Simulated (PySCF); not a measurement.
## One change at a time: excitation energies

The calculation used TDDFT CAM-B3LYP/def2-SVPD, vertical, gas phase, core orbitals frozen in the response in PySCF 2.14.0, density-fitted response routines. Geometries: PBE0-D3(BJ)/def2-SVP; one conformer of each isolated species. Triplets are in the Tamm–Dancoff approximation. 'Strongest' means the level of largest summed f among the lowest 15 singlets; it needn't be the same kind of state in each. Atoms past krypton carry core potentials; spin–orbit coupling is left out.

Parent: Ga(NH3)Cl3 (`[NH3]->[Ga]([Cl])([Cl])[Cl]`), with lowest singlet excitation energy 6.72 eV, oscillator strength of the strongest level 0.18, HOMO–LUMO gap 9.67 eV, HOMO energy -10.07 eV. Its spectrum: 6.72 eV (f 0.000); 7.01 eV (f 0.089 summed over 2 states); 7.18 eV (f 0.080); 7.20 eV (f 0.090); 7.29 eV (f 0.154).

Shifts from the parent:

| change | SMILES | Δ S1 (eV) | Δ f (strongest) | Δ gap (eV) | Δ HOMO (eV) |
| --- | --- | --- | --- | --- | --- |
| donor: NH3 to AsH3 | [Cl][Ga]([Cl])([Cl])<-[AsH3] | -0.22 | +0.13 | -0.12 | 0.00 |
| donor: NH3 to OCMe2 | CC(C)=[O]->[Ga]([Cl])([Cl])[Cl] | -1.66 | -0.03 | -1.10 | +0.14 |
| donor: NH3 to CO | [O+]#[C-]->[Ga]([Cl])([Cl])[Cl] | -0.55 | -0.12 | -0.76 | -0.48 |
| donor: NH3 to OMe2 | C[O](C)->[Ga]([Cl])([Cl])[Cl] | +0.02 | -0.08 | +0.44 | -0.07 |

(1) Predict the same shifts for this change: donor: NH3 to TeMe2 (`C[Te](C)->[Ga]([Cl])([Cl])[Cl]`).

## Answers

(1) Δ lowest singlet excitation energy -1.63 eV, Δ oscillator strength of the strongest level +0.06, Δ HOMO–LUMO gap -1.23 eV, Δ HOMO energy +0.96 eV. Spectrum: 244 nm (f 0.001); 211 nm (f 0.234); 194 nm (f 0.181); 193 nm (f 0.001); 186 nm (f 0.029). S1 falls most with donor: NH3 to OCMe2 (-1.66 eV), and none raises it by more than 0.03 eV. S1 is simply the lowest singlet of each species and needn't be the same kind of state throughout. Over these 5 changes the shifts of S1 and of the HOMO–LUMO gap correlate with r = 0.92.

Lowest levels of each derivative:
- `[Cl][Ga]([Cl])([Cl])<-[AsH3]`: 6.50 eV (f 0.000); 6.64 eV (f 0.302); 6.78 eV (f 0.020 summed over 2 states)
- `C[Te](C)->[Ga]([Cl])([Cl])[Cl]`: 5.09 eV (f 0.001); 5.87 eV (f 0.234); 6.38 eV (f 0.181)
- `CC(C)=[O]->[Ga]([Cl])([Cl])[Cl]`: 5.06 eV (f 0.000); 6.13 eV (f 0.003); 6.32 eV (f 0.022)
- `[O+]#[C-]->[Ga]([Cl])([Cl])[Cl]`: 6.17 eV (f 0.005); 6.18 eV (f 0.005); 6.40 eV (f 0.002)
- `C[O](C)->[Ga]([Cl])([Cl])[Cl]`: 6.74 eV (f 0.000); 7.02 eV (f 0.018); 7.02 eV (f 0.025)

Time and hardware: 6 timed runs behind this (TDDFT CAM-B3LYP/def2-SVPD; inputs of 6 to 14 atoms) needed 37 s to 9 min of wall time each (median 3.3 min), on one thread of Arm Neoverse V1 or Intel Xeon Platinum 8259CL. The hosts were shared with other jobs, which can slow a run.
